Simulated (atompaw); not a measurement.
# U (Z = 92): PAW (atompaw) pseudisation with LDA (PW92), scalar-relativistic reference atom.

atompaw 4.2.0.5 input, output lines left out:

```
U 92
LDA-PW scalarrelativistic loggrid 2001 logderivrange -9 5 351
7 7 6 5 0 0
7 0 1.75
7 1 0
6 2 1
5 3 3
0 0 0
c
c
c
c
c
v
v
c
c
c
c
v
v
c
c
v
v
c
v
3
2.75 2.75 2.50 2.10
n
n
n
y
0.05
n
custom rrkj gramschmidtortho gaussian
4 -0.5 troulliermartins
2.65
2.75
2.20
2.75
1.20
1.45
1.30
1.30
```

* Cutoffs needed: 120 Ry and 200 Ry (the cutoffs (Ry, on a coarse ladder) from which the occupation-weighted sum of valence levels, in a spherical-Bessel basis at the reference potential, stays within 10 and 1 mRy of its value at 400 Ry)
* Ghost test: ghost state, extra bound levels that the all-electron valence spectrum of the same l lacks: s at -11.6 eV; a true bound ghost makes a file unfit for plane-wave use (spherical-Bessel basis up to 400 Ry, 20 bohr box)
* Lowest eigenvalue of the overlap operator: 0.09 (d channel)
* Overlap eigenvalues printed by atompaw (projector basis): 0.0303, 0.111, 0.157, 0.183, 1.14, 2.42, 5.49, 8.84
* Warning: the pseudo core plus compensation charge is negative at some radii, so no UPF file was written
* Share of each valence orbital outside the PAW sphere: 6s 1 %, 7s 83 %, 6p 7 %, 7p 96 %, 5d 0 %, 6d 55 %, 5f 6 %

Timing: the atompaw run behind this took 11 s (wall time) on one thread (processor not recorded).
